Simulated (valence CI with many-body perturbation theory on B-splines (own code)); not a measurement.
**Sg24+: calculated level list**

Calculated by configuration interaction combined with many-body perturbation theory (CI+MBPT): four valence electrons over a frozen Dirac-Fock core [Xe] 4f14 5d10, a basis of 8 s, 8 p, 9 d, 9 f, 6 g, 3 h, 2 i functions for each j, with the one-electron correlation potential Σ1, the two-electron term Σ2, the three-electron term Σ3, Breit, model QED; selected CI, second order for the rest, scaled by the run's own slope (own B-spline code, finite nucleus).

No measured spectrum was set against this ion. As an estimate, terms of the open shell hold to a few per cent of their energy, and close levels can change places; configurations with another count of f electrons can be misplaced by thousands of cm⁻¹. Core correlation moves these levels by up to 20000 cm⁻¹, and in measured spectra 5 to 20 % of such shifts remained as error; rates that hang on mixing are uncertain with them. The start configuration was taken from a lighter ion of the sequence.

Levels 1 to 45 of 66, with energies above the lowest level, (5f5/2^2 6s^2) J=4. "Leading %" is the weight of the configuration and term that name the level; weights of strongly mixed levels are sums over their largest components and can fall short. In the jj column 3d3/2^4 stands for four electrons in 3d with j = 3/2.

| No. | Configuration | Term | J | E (eV) | Leading % | Second component | g | Leading jj |
| --- | --- | --- | --- | --- | --- | --- | --- | --- |
| 1 | 5f²6s² | ³H | 4 | 0.000 | 81 | 16 % 5f²6s² ¹G | 0.838 | 5f5/2^2 6s^2 (98 %) |
| 2 | 5f²6s² | ³F | 2 | 1.610 | 72 | 24 % 5f²6s² ¹D | 0.768 | 5f5/2^2 6s^2 (95 %) |
| 3 | 5f³6s | ⁵I° | 4 | 4.686 | 72 | 24 % 5f³6s ³H° | 0.661 | 5f5/2^3 6s (91 %) |
| 4 | 5f²6s² | ³H | 5 | 5.231 | 99 |  | 1.031 | 5f5/2 5f7/2 6s^2 (99 %) |
| 5 | 5f³6s | ⁵I° | 5 | 6.012 | 45 | 20 % 5f³6s ³H° | 0.941 | 5f5/2^3 6s (86 %) |
| 6 | 5f²6s² | ³P | 0 | 6.089 | 78 | 20 % 5f²6s² ¹S |  | 5f5/2^2 6s^2 (92 %) |
| 7 | 5f²6s² | ¹G | 4 | 6.174 | 43 | 40 % 5f²6s² ³F | 1.069 | 5f5/2 5f7/2 6s^2 (98 %) |
| 8 | 5f²6s² | ³F | 3 | 6.189 | 99 |  | 1.081 | 5f5/2 5f7/2 6s^2 (99 %) |
| 9 | 5f³6s | ⁵F° | 1 | 7.805 | 50 | 37 % 5f³6s ³D° | 0.340 | 5f5/2^3 6s (89 %) |
| 10 | 5f²6s² | ³H | 6 | 8.170 | 53 | 45 % 5f²6s² ¹I | 1.088 | 5f5/2 5f7/2 6s^2 (81 %) |
| 11 | 5f³6s | ⁵F° | 2 | 8.367 | 30 | 27 % 5f³6s ³D° | 1.158 | 5f5/2^3 6s (89 %) |
| 12 | 5f²6s² | ³P | 2 | 8.543 | 47 | 31 % 5f²6s² ¹D | 1.167 | 5f5/2 5f7/2 6s^2 (93 %) |
| 13 | 5f³6s | ⁵G° | 2 | 9.465 | 60 | 24 % 5f³6s ³F° | 0.532 | 5f5/2^3 6s (86 %) |
| 14 | 5f²6s² | ³P | 1 | 9.689 | 98 |  | 1.499 | 5f5/2 5f7/2 6s^2 (98 %) |
| 15 | 5f³6s | ⁵I° | 6 | 9.857 | 78 | 10 % 5f³6s ³I° | 1.070 | 5f5/2^2 5f7/2 6s (91 %) |
| 16 | 5f³6s | ⁵G° | 3 | 10.229 | 33 | 19 % 5f³6s ³F° | 1.053 | 5f5/2^3 6s (80 %) |
| 17 | 5f³6s | ⁵I° | 5 | 10.359 | 47 | 21 % 5f³6s ³I° | 0.954 | 5f5/2^2 5f7/2 6s (83 %) |
| 18 | 5f³6s | ³G° | 4 | 11.572 | 32 | 20 % 5f³6s ³H° | 0.975 | 5f5/2^2 5f7/2 6s (91 %) |
| 19 | 5f³6s | ⁵F° | 2 | 11.837 | 37 | 33 % 5f³6s ⁵S° | 1.393 | 5f5/2^2 5f7/2 6s (94 %) |
| 20 | 5f²6s² | ³F | 4 | 11.847 | 57 | 39 % 5f²6s² ¹G | 1.136 | 5f7/2^2 6s^2 (99 %) |
| 21 | 5f³6s | ⁵F° | 3 | 11.959 | 51 | 24 % 5f³6s ⁵G° | 1.096 | 5f5/2^2 5f7/2 6s (95 %) |
| 22 | 5f²6s² | ¹I | 6 | 12.052 | 53 | 45 % 5f²6s² ³H | 1.074 | 5f7/2^2 6s^2 (81 %) |
| 23 | 5f³6s | ⁵I° | 7 | 12.149 | 60 | 26 % 5f³6s ³K° | 1.120 | 5f5/2^2 5f7/2 6s (72 %) |
| 24 | 5f³6s | ³I° | 5 | 12.203 | 43 | 26 % 5f³6s ³G° | 1.062 | 5f5/2^2 5f7/2 6s (99 %) |
| 25 | 5f³6s | ⁵F° | 1 | 13.188 | 30 | 21 % 5f³6s ³P° | 1.021 | 5f5/2^2 5f7/2 6s (90 %) |
| 26 | 5f³6s | ³K° | 6 | 13.197 | 56 | 34 % 5f³6s ³I° | 0.937 | 5f5/2^2 5f7/2 6s (95 %) |
| 27 | 5f³6s | ⁵F° | 4 | 13.199 | 45 | 19 % 5f³6s ¹G° | 1.160 | 5f5/2^2 5f7/2 6s (84 %) |
| 28 | 5f³6s | ³F° | 2 | 13.388 | 27 | 21 % 5f³6s ⁵S° | 1.121 | 5f5/2^2 5f7/2 6s (86 %) |
| 29 | 5f³6s | ⁵G° | 4 | 13.645 | 58 | 13 % 5f³6s ³G° | 1.099 | 5f5/2^2 5f7/2 6s (89 %) |
| 30 | 5f³6s | ³G° | 3 | 13.674 | 46 | 12 % 5f³6s ³D° | 1.004 | 5f5/2^2 5f7/2 6s (88 %) |
| 31 | 5f³6s | ³K° | 8 | 13.742 | 42 | 36 % 5f³6s ⁵I° | 1.143 | 5f5/2^2 5f7/2 6s (73 %) |
| 32 | 5f³6s | ⁵D° | 0 | 14.229 | 68 | 32 % 5f³6s ³P° |  | 5f5/2^2 5f7/2 6s (100 %) |
| 33 | 5f³6s | ⁵G° | 3 | 14.325 | 22 | 20 % 5f³6s ³G° | 1.076 | 5f5/2^2 5f7/2 6s (87 %) |
| 34 | 5f²6s² | ³P | 2 | 14.420 | 49 | 44 % 5f²6s² ¹D | 1.225 | 5f7/2^2 6s^2 (96 %) |
| 35 | 5f³6s | ⁵D° | 2 | 14.759 | 45 | 29 % 5f³6s ³F° | 1.146 | 5f5/2^2 5f7/2 6s (98 %) |
| 36 | 5f³6s | ³L° | 7 | 14.781 | 49 | 23 % 5f³6s ¹K° | 0.961 | 5f5/2^2 5f7/2 6s (94 %) |
| 37 | 5f³6s | ⁵G° | 5 | 14.944 | 29 | 27 % 5f³6s ³H° | 1.149 | 5f5/2^2 5f7/2 6s (75 %) |
| 38 | 5f³6s | ⁵D° | 1 | 14.959 | 42 | 22 % 5f³6s ¹P° | 1.313 | 5f5/2^2 5f7/2 6s (97 %) |
| 39 | 5f³6s | ³H° | 6 | 14.984 | 39 | 28 % 5f³6s ⁵G° | 1.156 | 5f5/2^2 5f7/2 6s (83 %) |
| 40 | 5f⁴ | ⁵I | 4 | 14.990 | 52 | 33 % 5f⁴ ³H | 0.730 | 5f5/2^4 (87 %) |
| 41 | 5f³6s | ³G° | 3 | 15.581 | 50 | 24 % 5f³6s ⁵D° | 1.027 | 5f5/2^2 5f7/2 6s (96 %) |
| 42 | 5f³6s | ³I° | 5 | 16.013 | 41 | 24 % 5f³6s ¹H° | 1.025 | 5f5/2^2 5f7/2 6s (80 %) |
| 43 | 5f³6s | ³D° | 1 | 16.084 | 59 | 25 % 5f³6s ³P° | 0.808 | 5f5/2^2 5f7/2 6s (87 %) |
| 44 | 5f³6s | ³D° | 2 | 16.184 | 32 | 30 % 5f³6s ¹D° | 1.022 | 5f5/2^2 5f7/2 6s (73 %) |
| 45 | 5f³6s | ⁵I° | 7 | 16.253 | 34 | 30 % 5f³6s ³K° | 1.078 | 5f5/2 5f7/2^2 6s (68 %) |

Where two levels of one J and parity lie close, their mixing, g and order are uncertain.

The ionisation energy to 5f6s² ²F°5/2 of the next ion comes out as 585.03 eV. All 66 levels together are meant to be complete up to 20.218 eV.

The run behind this took 9.2 min of wall time on one thread of Intel Xeon at 2.3 GHz. The host was shared, so the time is rough.
